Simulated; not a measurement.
Rn LIII, configuration [Ar] 3d10 4s2 4p4.

Calculated with a radial shooting solver on a logarithmic mesh with Libxc functionals: Dirac Kohn-Sham, relativistic LDA (MacDonald-Vosko exchange, VWN5 correlation), spin-unpolarised, spherical densities, finite nucleus; open shells fill j = l - 1/2 first; Fermi nuclear charge, rms radius 5.6915 fm.

Energy parts (eV):
total: -585385.77
kinetic: 700033.07
electron-nucleus: -1387277.74
Hartree: 108572.04
exchange-correlation: -6713.13

Orbitals (lengths in bohr, moments of r in powers of bohr; <r^-3> diverges for s and p1/2):
orbital  occ.  eigenvalue (eV)  <r^-3>
1s1/2       2        -100454.2       -
2s1/2       2        -20597.47       -
2p1/2       2        -19952.50       -
2p3/2       4        -17235.86   27510
3s1/2       2        -7055.222       -
3p1/2       2        -6768.055       -
3p3/2       4        -6129.498    6918
3d3/2       4        -5672.495    1228
3d5/2       6        -5536.066   983.2
4s1/2       2        -3389.014       -
4p1/2       2        -3262.606       -
4p3/2       2        -3046.870    2417

The highest occupied level is 4p3/2 at -3046.9 eV. Summed over all electrons, <r^2> = 1.245 bohr^2, which gives a Langevin (diamagnetic) susceptibility term of -0.986 x 10^-6 cm^3/mol. For comparison, the ionisation energy in NIST's Atomic Spectra Database is 3082 eV (theoretical). In exact Kohn-Sham theory the highest level is minus the ionisation energy, but local and semilocal functionals leave it too shallow, through self-interaction and a potential that decays too fast; potentials with the right tail come closer.

Beside tabulated values, note that spin-unpolarised runs miss the spin-polarisation part of the exchange energy of open shells.

Timing: the run behind this took 0.09 s of wall time on one thread (processor not recorded).
